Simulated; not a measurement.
Species: Ta@Si16+, charge 1, multiplicity 1, gas phase. Level: PBE-D3(BJ)/def2-SVPD // PBE-D3(BJ)/def2-SVP. The multiplicity was assumed; other spin states weren't computed. def2 core potentials replace the inner electrons of Ta. 1 Ha = 27.2114 eV.

```json
[
 {"state (all at the geometry of the parent)": "parent, N electrons", "total energy (Ha)": "-4685.34379"},
 {"state (all at the geometry of the parent)": "N − 1 electrons", "total energy (Ha)": "-4684.92986"},
 {"state (all at the geometry of the parent)": "N + 1 electrons", "total energy (Ha)": "-4685.54034"}
]
```

The Kohn–Sham HOMO–LUMO gap of the parent is 2.52 eV, and the atom farthest from the centroid lies 2.9 Å from it.

Work out the vertical ionisation energy, the vertical electron affinity and the fundamental gap. Read what the fundamental gap exceeds the Kohn–Sham gap by as a charging energy e²/C, and give C and the radius of a conducting sphere of that capacitance.

IE = E(N − 1) − E(N) = 0.41393 Ha = 11.26 eV. EA = E(N) − E(N + 1) = 0.19655 Ha = 5.35 eV. Both are measured against an electron at rest far away. Fundamental gap IE − EA = 5.91 eV. Charging energy U = 5.91 − 2.52 = 3.39 eV. C = e²/U = 0.1602 aF·eV / 3.39 eV = 0.047 aF. A sphere has C = 4πε₀R, so R = 14.40 eV·Å / U = 4.2 Å, against 2.9 Å to the farthest nucleus. The reading is a model: it holds as far as a semilocal functional adds the electron as a classical charge, and a dielectric around the species lowers U.
